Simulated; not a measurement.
A set of 12 reactions (ligand exchange), with CCSD(T)/CBS values in kJ/mol:

```
                                                                          reaction      ΔE
                                                `CC(S)BO` + CH₃OH → `COBO` + `CCS`  -136.3
`[SiH3][SiH]1C=CS1` + `O[Si](Cl)(Cl)Cl` → `[SiH3]O[Si](Cl)(Cl)Cl` + `C1=CS[SiH2]1`   -99.3
                                     `CBC[SiH2]O` + `NC=O` → `O=CN[SiH2]O` + `CBC`   -58.7
                       `O[Si]O[SiH3]` + `NN[SiH3]` → `NN([SiH3])[SiH3]` + `O[Si]O`    41.3
     `C=[C]([SiH3])[InH2]` + `C[O][Zn][OH]` → `C[O][Zn][O][SiH3]` + `C=[CH][InH2]`   -97.9
                                  `[Cl][GaH][GeH3]` + H₂S → `[SH][GaH][Cl]` + GeH₄   -55.4
                                     `C[Se][InH2]` + H₂S → `[SH][InH2]` + `C[SeH]`    16.6
                   `[OH][Ti]([OH])([OH])[F]` + HI → `[OH][Ti]([OH])([F])[I]` + H₂O   -30.5
                                       `CC(C)BCl` + `BC(O)O` → `BC(O)OBCl` + `CCC`  -124.3
          `[SiH3][CH2][AlH][SiH2]Cl` + H₂Te → `[SiH3][CH2][AlH][TeH]` + `[SiH3]Cl`  -132.0
                       `N[SiH](F)[SiH2]F` + `N=CO` → `N[SiH](F)/N=C/O` + `F[SiH3]`   -87.8
                       `BN(C)C` + `O[SiH]([SiH3])Cl` → `BO[SiH]([SiH3])Cl` + `CNC`    30.5
```

Isolated molecules relaxed with PBE0-D4/def2-TZVP; ΔE leaves out vibrations. CCSD(T)/CBS is the MP2 limit (def2-TZVPP, def2-QZVPP) plus CCSD(T) − MP2 in def2-TZVPP, frozen cores. This one scheme is used for every species. Functionals use def2-TZVPP. B3LYP here is the variant with VWN-RPA as its local correlation; programs differ in this. Elements past krypton have def2 core potentials. For Ga, Ge, I, In, Se, Te, Ti outer-core shells are correlated without core-valence functions, which leaves a few kJ/mol of doubt a bond. Scalar relativity is left out up to krypton. Each species was taken in one conformer, which may not be the lowest. Close contacts that the SMILES don't draw, and that count in the energies: O···B 1.66 Å in `BC(O)O`; O···B 1.70 Å in `BC(O)OBCl`; Cl···Al 2.50 Å in `[SiH3][CH2][AlH][SiH2]Cl`.

Task: Give the mean, mean absolute and largest difference (level minus CCSD(T)/CBS, kJ/mol) for: PBE0-D4, ωB97X-V, B2PLYP, PBE, PBE0, B3LYP, HF/def2-TZVPP, SCS-MP2/def2-TZVPP, CCSD(T)/def2-TZVPP, HF/def2-QZVPP, MP2/def2-QZVPP, SCS-MP2/def2-QZVPP, HF/CBS(def2), CCSD/CBS(def2). (Estimate.)

Result: Computed: 
```tsv
level	mean	mean absolute	largest
PBE0-D4	5.7	6.3	19.4
ωB97X-V	1.1	4.4	14.0
B2PLYP	-2.6	4.1	-9.1
PBE	9.1	10.0	29.3
PBE0	4.8	6.0	19.4
B3LYP	-0.5	6.0	13.7
HF/def2-TZVPP	-13.7	19.7	-33.7
SCS-MP2/def2-TZVPP	-4.6	5.2	-11.8
CCSD(T)/def2-TZVPP	-0.2	2.0	5.5
HF/def2-QZVPP	-14.3	20.4	-34.9
MP2/def2-QZVPP	-3.5	4.0	-12.2
SCS-MP2/def2-QZVPP	-4.8	5.2	-12.4
HF/CBS(def2)	-14.4	20.5	-35.1
CCSD/CBS(def2)	-1.1	3.1	8.0
```

The largest T1 diagnostic in the set is 0.023, for `[OH][Ti]([OH])([OH])[F]` (customary mark 0.02).

CCSD(T)/CBS is a level of theory with its own doubt, and the functionals carry their triple-zeta basis error, so these figures describe this set and don't rank the functionals.

Wall times of runs on species here (2 to 14 atoms): PBE0-D4/def2-TZVPP single point (47 runs), 0.2 to 14 s each on 2 to 4 threads, plus one NVIDIA H100 GPU for 2 of the runs; wB97X-V/def2-TZVPP single point (47 runs), 0.45 to 29 s each on 2 to 4 threads, plus one NVIDIA H100 GPU for 2 of the runs; CCSD(T)/def2-QZVPP single point (13 runs), 1.4 s to 9.2 min each on 2 threads, plus one NVIDIA H100 GPU for 3 of the runs; MP2/def2-QZVPP single point (31 runs), 3.2 to 56 s each on 2 to 4 threads, plus one NVIDIA H100 GPU for one of the runs; CCSD(T)/def2-TZVPP single point (45 runs), 0.3 s to 17 min each on 2 to 4 threads, plus one NVIDIA H100 GPU for 3 of the runs; PBE0-D4/def2-TZVP vibrational analysis (38 runs), 0.8 s to 7.5 min each on 2 to 4 threads, plus one NVIDIA H100 GPU for one of the runs. They ran on various AMD EPYC, Arm Neoverse and Intel Xeon processors (where recorded). Some hosts and some GPUs were shared, and the program was a development build.
